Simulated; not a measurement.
Ag42+, 5 electrons, occupied as [He] 2s2 2p1.

Method: scalar-relativistic Kohn-Sham, r2SCAN, spin-polarised, spherical densities, finite nucleus; open shells are filled with parallel spins first (spin-orbit coupling, left out, can overturn this in heavy ions); meta-GGA in the generalised Kohn-Sham scheme; Fermi nuclear charge, rms radius 4.5454 fm; computed with a radial shooting solver on a logarithmic mesh with Libxc functionals.

Energy parts (eV):
total: -82172.921
kinetic: 86891.315
electron-nucleus: -172079.241
Hartree: 4255.117
exchange-correlation: -1240.112

Orbitals (lengths in bohr, moments of r in powers of bohr; r(90%) holds 90 % of the orbital's charge):
| orbital | occ. | eigenvalue (eV) | r(90%) | <r> |
|---|---|---|---|---|
| 1s up | 1 | -29077.84 | 0.0555 | 0.03098 |
| 1s down | 1 | -29059.70 | 0.0555 | 0.03096 |
| 2s up | 1 | -6845.588 | 0.195 | 0.1274 |
| 2s down | 1 | -6814.601 | 0.196 | 0.1278 |
| 2p up | 1 | -6561.018 | 0.177 | 0.1097 |
| 2p down | 0 | -6522.185 | 0.177 | 0.1100 |
| 3s up | 0 | -2877.735 | 0.430 | 0.2969 |
| 3s down | 0 | -2856.416 | 0.426 | 0.2939 |
| 3p up | 0 | -2793.154 | 0.417 | 0.2818 |
| 3p down | 0 | -2772.712 | 0.413 | 0.2788 |

The highest occupied level is 2p up at -6561.0 eV. The spin density at the nucleus is -1.46 e/bohr^3 (1s -74.60, 2s 73.14). Spin moment in Bohr magnetons: 1. The electron density at the nucleus is 1.486e+05 e/bohr^3 (large components only).

The run behind this needed 0.04 s (wall time) on one thread (processor not recorded).
